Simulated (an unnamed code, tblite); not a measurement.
Spin states of [FeCp(C6H5CCH)]+ (C13H11Fe⁺), formally d⁶, each relaxed with r2SCAN-D4/def2-SVP in the unnamed code. Electronic energies in the gas phase.

The xTB rows come from tblite. Correlated methods freeze 18 core orbitals; core or outer-core shells of Fe are correlated, in sets that lack core-valence functions. Single mean-field runs in def2-TZVP are fitted with def2-universal-jkfit.

Singlet geometry:

Cartesian coordinates in Å:
```
Fe 0.186 -0.340 -0.176
C 1.085 -2.169 0.085
C -0.185 -2.139 0.740
C -0.162 -1.081 1.702
C 1.123 -0.457 1.642
C 1.894 -1.130 0.643
H 1.377 -2.849 -0.716
H -1.033 -2.790 0.525
H -0.991 -0.775 2.343
H 1.444 0.403 2.232
H 2.911 -0.878 0.340
C -0.813 1.500 -0.156
C -1.250 2.288 0.945
C -1.634 2.978 1.870
C 0.511 1.649 -0.680
C 0.970 0.808 -1.721
C 0.128 -0.202 -2.250
C -1.185 -0.361 -1.739
C -1.654 0.475 -0.699
H -1.978 3.598 2.681
H 1.185 2.372 -0.216
H 2.007 0.887 -2.059
H 0.513 -0.900 -2.997
H -1.811 -1.186 -2.090
H -2.633 0.299 -0.247
```

Triplet geometry:

```xyz
25

Fe    0.3395    0.2091    0.2844
C     1.3216    0.6074    2.2696
C     1.2335   -0.7799    1.9743
C    -0.1615   -1.1415    1.8646
C    -0.9191    0.0420    1.9927
C     0.0082    1.1375    2.1917
H     2.2406    1.1785    2.4084
H     2.0724   -1.4754    1.9104
H    -0.5456   -2.1489    1.6983
H    -2.0058    0.1302    1.9547
H    -0.2715    2.1835    2.3296
C    -0.8576   -0.4220   -1.6148
C    -2.0100   -1.2176   -1.8138
C    -3.0011   -1.9018   -1.9948
C    -0.9607    0.9601   -1.2803
C     0.2078    1.7772   -1.1870
C     1.4863    1.2136   -1.3707
C     1.6041   -0.1900   -1.4147
C     0.4371   -1.0091   -1.5094
H    -3.8770   -2.5053   -2.1664
H    -1.9479    1.4181   -1.1827
H     0.0935    2.8506   -1.0150
H     2.3797    1.8416   -1.3170
H     2.5886   -0.6647   -1.4210
H     0.5448   -2.0934   -1.5908
```

Run but left out: HF/STO-3G, B2PLYP/def2-TZVP, PBE-QIDH/def2-TZVP (singlet: restricted singlet, unstable in another Hartree–Fock run and untested here); HF/def2-TZVP, MP2/def2-TZVP (singlet: restricted singlet, unstable towards broken spin symmetry).

Only these spin states were relaxed. A quintet, which d6 allows, wasn't run and may lie lower.

| level | triplet − singlet (kcal/mol) | lowest of these | remarks |
| --- | --- | --- | --- |
| GFN1-xTB | 28.8 | singlet | – |
| GFN2-xTB | 29.1 | singlet | – |
| PBE-D4/def2-TZVP | 37.3 | singlet | – |
| r2SCAN-D4/def2-TZVP | 30.3 | singlet | restricted SCF unstable in HF (singlet) |
| B97M-V/def2-TZVP | 31.2 | singlet | restricted SCF unstable in HF (singlet) |
| PBE0-D4/def2-TZVP | 22.0 | singlet | restricted SCF unstable in HF (singlet) |
| RPA@PBE/def2-TZVP | 33.8 | singlet | – |

```
  state  donor atoms  mean metal–ligand distance (Å)  range (Å)  Mulliken spin on the metal (PBE0)
singlet           11                           2.068  2.05–2.09                                  0
triplet           11                           2.186  2.13–2.33                               2.09
```

⟨S²⟩ at PBE0-D4/def2-TZVP: singlet 0.00 (pure 0.00), triplet 2.11 (pure 2.00).

Change of the triplet − singlet gap on mixing in exact exchange, in kcal/mol: PBE to PBE0 (25 % exact exchange) -15.3.

The xTB methods have no spin-polarisation term.

Time and hardware: timed runs behind this (inputs of 25 atoms), wall time on 2 threads of AMD EPYC 7R13, plus one NVIDIA H100 GPU: PBE0-D4/def2-TZVP single point in the unnamed code (2 runs), 13 s each on one NVIDIA H100 GPU, with 2 threads; PBE-D4/def2-TZVP single point in the unnamed code (2 runs), 12 to 15 s each on one NVIDIA H100 GPU, with 2 threads; r2SCAN-D4/def2-TZVP single point in the unnamed code (2 runs), 9.5 to 17 s each on one NVIDIA H100 GPU, with 2 threads; B97M-V/def2-TZVP single point in the unnamed code (2 runs), 11 to 20 s each on one NVIDIA H100 GPU, with 2 threads; r2SCAN-D4/def2-SVP relaxation in the unnamed code (2 runs), 25 to 49 s each on one NVIDIA H100 GPU, with 2 threads. The times give a sense of scale, and aren't a controlled comparison. The hosts and some GPUs were shared with other jobs. The unnamed code was a development build.
